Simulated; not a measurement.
Consider the germylene formation by 1,1-elimination: `[CH3][Ge]([OH])([OH])[Cl]` → `[CH3][Ge][Cl]` + `OO`.

Program: an electronic-structure code. Geometries: PBE0-D4/def2-TZVP. ΔE: electronic, gas phase. CCSD(T)/CBS is the MP2 limit (def2-TZVPP, def2-QZVPP) plus CCSD(T) − MP2 in def2-TZVPP, frozen cores. This one scheme is used for every species. DFT in def2-TZVPP. For Ge outer-core shells are correlated without core-valence functions, which leaves a few kJ/mol of doubt a bond. Scalar relativity is left out up to krypton. Each species was taken in one conformer, which may not be the lowest.

(1) Is it downhill or uphill in electronic energy at CCSD(T)/CBS, and by how much? (Best estimate.)

(2) What do these levels give: revPBE-D4, B2PLYP, revPBE, BLYP, r2SCANh, CAM-B3LYP, LC-ωPBE, HF/def2-SVP, CCSD/def2-SVP, CCSD(T)/def2-SVP, HF/CBS(def2), MP2/CBS(def2)? (An estimate is asked.)

Largest T1 diagnostic among the species: 0.012.

## Answers

(1) Computed: Uphill: ΔE = +541.9 kJ/mol.

(2) Computed: revPBE-D4 486.5, B2PLYP 529.8, revPBE 466.9, BLYP 458.7, r2SCANh 545.1, CAM-B3LYP 522.3, LC-ωPBE 548.7, HF/def2-SVP 540.2, CCSD/def2-SVP 530.0, CCSD(T)/def2-SVP 527.0, HF/CBS(def2) 554.7, MP2/CBS(def2) 576.3 kJ/mol.

From r2SCAN to r2SCAN0 (25 % exact exchange), in def2-TZVPP and without D4, ΔE moves by +15.9 kJ/mol. Leaving LDA and LC-ωPBE aside and taking each functional with its dispersion term where it has one, the values, not all of them listed here, spread over 92.4 kJ/mol, from BLYP-D4 to PBE-QIDH. LDA lies +50.7 kJ/mol from PBE without D4.

Wall-clock times of runs on species here (4 to 10 atoms): revPBE-D4/def2-TZVPP single point (3 runs), 0.45 to 2.4 s each; PBE0-D4/def2-TZVPP single point (3 runs), 0.45 to 5.5 s each; PBE0-D4/def2-TZVP relaxation (3 runs), 7.5 to 51 s each; PBE0-D4/def2-TZVP vibrational analysis (3 runs), 4 s to 3.1 min each. They ran on 2 to 4 threads (processor not recorded). The program was a development build.
